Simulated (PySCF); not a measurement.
Work out the structure from these simulated measurements.

Elements present: C, Ge, H and Si. Monoisotopic mass: 171.9764 u.

| Item | Value |
| --- | --- |
| Valence photoelectron | vertical ionisation energy: 8.26 eV [ΔSCF B3LYP/def2-SVPD] |
| NMR, other nuclei | isotropic shieldings of nuclei other than C and H, by class: 428 (1 Si), 1471 (1 Ge) ppm [GIAO KT3/pcSseg-1] |
| Rotational structure | rotational constants A, B, C: 3.887, 0.677, 0.636 GHz [PBE0-D3(BJ)/def2-SVP] |
| 13C NMR | chemical shifts (computed TMS as zero) by class: 151.0 (1 C), 143.8 (1 C), 124.0 (1 C), 112.0 (1 C), 21.3 (1 C) ppm [GIAO KT3/pcSseg-1] |
| Polarisability | 117.6 au [B3LYP/def2-SVPD] |
| 1H NMR | chemical shifts (computed TMS as zero) by class: 6.76 (1 H), 6.20 (1 H), 5.55 (1 H), 4.57 (2 H), 3.78 (3 H), 2.11 (2 H) ppm [GIAO KT3/pcSseg-1] |
| UV, first state | lowest singlet excitation: 4.29 eV (289 nm, f = 0.043) [TDDFT B3LYP/def2-SVPD] |
| Triplet | lowest triplet excitation (Tamm–Dancoff): 2.75 eV [TDA B3LYP/def2-SVPD] |
| Dipole | 0.74 D [B3LYP/def2-SVPD] |
| UV, strongest line | among the 10 lowest singlet transitions: S9 at 6.63 eV (187 nm, f = 0.229) [TDDFT B3LYP/def2-SVPD] |

Electronic properties: PySCF, gas phase, density fitting. Levels stand in brackets. Geometry: PBE0-D3(BJ)/def2-SVP, one conformer, isolated molecule. The calculation is non-relativistic and has no spin–orbit coupling, an omission that weighs most on germanium. NMR classes are plain means over equivalent atoms (diastereotopic ones count apart unless rotation or inversion swaps them), as if these changed places fast.

Question: Which formula fits the mass and the elements?

Answer: C5H10GeSi (calculated 171.9764). No other formula that holds each of these elements comes within 0.0003 u with a fitting electron parity and a possible valence count.

Question: Propose a structure and show how it fits.

Answer: Numbering: `[SiH3:1][CH2:2][C:3]1=[CH:4][GeH2:5][CH:6]=[CH:7]1`. 5 carbons fall into 5 classes; from least to most shielded: fully substituted alkene carbon [C3] (151.0 ppm), alkene CH carbon [C7] (143.8 ppm), alkene CH carbon [C6] (124.0 ppm), alkene CH carbon [C4] (112.0 ppm), chain sp3 carbon bound to silicon [C2] (21.3 ppm). Hydrogen classes from least to most shielded: 1 H on an alkene CH carbon, C7 (6.76 ppm), 1 H on an alkene CH carbon, C6 (6.20 ppm), 1 H on an alkene CH carbon, C4 (5.55 ppm), 2 H on a germanium bonded to 2 C and 2 H, Ge5 (4.57 ppm), 3 H on an SiH3 silicon, Si1 (3.78 ppm), 2 H on an sp3 carbon bound to silicon, C2 (2.11 ppm). The other shieldings belong to: 428 ppm, SiH3 silicon [Si1]; 1471 ppm, germanium bonded to 2 C and 2 H [Ge5]. S1 is mainly HOMO→LUMO (weight 0.97); the largest Löwdin shares of the orbital it empties are 0.30 on an alkene CH carbon, 0.20 on an alkene CH carbon, 0.19 on the fully substituted alkene carbon and 0.12 on an alkene CH carbon, of the orbital it fills 0.20 on an alkene CH carbon, 0.18 on an alkene CH carbon, 0.17 on an alkene CH carbon and 0.16 on the fully substituted alkene carbon. The optimised geometry has point group C1 and is an asymmetric top. Structure: `[CH]1=C(C[SiH3])C=[CH][GeH2]1`. Computed isomers that give other values at the same levels: `C#C[C@H]([GeH3])[SiH2]C=C` (lowest singlet excitation: 5.43 eV (228 nm, f = 0.043)); `C#C[Si@@H](C=C)[CH2][GeH3]` (lowest singlet excitation: 5.89 eV (211 nm, f = 0.006)); `C#C/C=[CH]\[GeH2][CH2][SiH3]` (lowest singlet excitation: 5.01 eV (248 nm, f = 0.002)). The assignments are read from this structure; whether some other isomer fits the data as well wasn't checked. NMR values of atoms bound to Ge lack the spin–orbit term that these neighbours bring.

The values belong to the conformer `[SiH3:1][CH2:2][C:3]1=[CH:4][GeH2:5][CH:6]=[CH:7]1`: Si1–C2–C3–C4 98°.

Wall-clock times with 17 atoms in the input: KT3/pcSseg-1 NMR shielding, 46 s; PBE0-D3(BJ)/def2-SVP geometry optimisation, 1.9 min; TDDFT B3LYP/def2-SVPD (4 runs), 2.8 to 9.2 min each. They ran on one thread of Arm Neoverse N1 or Arm Neoverse V1. The times give a sense of scale, and aren't a controlled comparison. The hosts were shared, so the times are rough.
